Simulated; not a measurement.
Here is a job for the program.
Input:
```yaml
crystal:
  periodic: [false, false, false]
  atoms:
    - {symbol: O, position_ang: [-0.50300875, 0.32094818, 0.02100596]}
    - {symbol: O, position_ang: [0.65391542, -0.27519835, -0.02369777]}
    - {symbol: H, position_ang: [-1.20725328, -0.36599861, 0.02153448]}
basis:
  gaussian:
    orbitals: 6-311G__.json
hamiltonian:
  xc: pbe0
magnetization: {spin_polarized: true, initial_magnetization: 1}
```
The basis file holds 6-311G** in the JSON format of the Basis Set Exchange.

**Question.** Give the total energy at the level the program with PBE0/6-311G**.

**Answer.** -150.790452 Ha

**Question.** Give the number of basis functions at the level PBE0/6-311G**.

**Answer.** 42

**Question.** Predict the <S^2> from PBE0/6-311G**.

**Answer.** 0.753
